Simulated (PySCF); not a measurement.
# Electric field gradients of SMILES [Cl][Hf+]12345([Cl])([Cl])<-[bH-]6[cH]->1[cH]->2[cH]->3[cH]->4[cH]->56, C5H6BCl3Hf

Geometry:
```csv
atom,x (Å),y (Å),z (Å)
Hf1,0.107,-0.029,-1.419
B2,0.003,-1.515,0.847
C3,1.246,-0.638,0.839
C4,1.144,0.763,0.812
C5,-0.100,1.411,0.688
C6,-1.302,0.665,0.636
C7,-1.297,-0.733,0.663
H8,0.044,-2.719,0.855
H9,2.260,-1.049,0.852
H10,2.045,1.384,0.814
H11,-0.142,2.499,0.618
H12,-2.236,1.220,0.503
H13,-2.264,-1.231,0.541
Cl14,2.298,-0.010,-2.261
Cl15,-0.926,1.808,-2.467
Cl16,-0.913,-1.863,-2.453
```

Level of theory for the field gradients with picture change: PBE0/pcSseg-1 (x2c-TZVPall-2c with s functions decontracted on Hf, pcSseg-1 with s functions decontracted on Cl), 2c X2C, spin–orbit coupling included (SNSO), gas phase, Gaussian nuclear model, structure from PBE0-D3(BJ)/def2-SVP (PySCF 2.14 with density-fitted X2C routines).

Quadrupole moments (barn): 177Hf 3.37, 35Cl -0.08165, 11B 0.04059. Density functionals give field gradients at transition metals only roughly, most of all for d10 centres.

(1) Give Vzz, the asymmetry η and eQq/h.

(2) Where would the pure NQR of 35Cl at Cl14/Cl15/Cl16 lie?

(3) What do the heavy atoms' gradients become without picture change?

## Answers

(1) 
| nucleus | atoms | Vzz (au) | η | eQq/h (MHz) |
| --- | --- | --- | --- | --- |
| 177Hf | Hf1 | 1.334 | 0.37 | 1056.1 |
| 35Cl | Cl14/Cl15/Cl16 | 0.761 | 0.45 | -14.59 |
| 11B | B2 | 0.382 | 0.09 | 3.64 |

(2) I = 3/2: ν = ½|eQq/h|(1 + η²/3)^½ = 8 MHz, an estimate for the free molecule; solids mostly lie some per cent lower.

(3) 
```csv
atoms,with picture change,without
Hf1,1.334,1.384
```

Vzz in au. Without picture change the untransformed operator acts on decoupled orbitals, whose amplitude near the nucleus is too large.

Time and hardware: the PySCF run behind this (16 atoms in its input) took 41 min of wall time on one thread of Arm Neoverse N1, with a peak memory of 2.9 GiB. The host was shared with other jobs, which can slow a run.
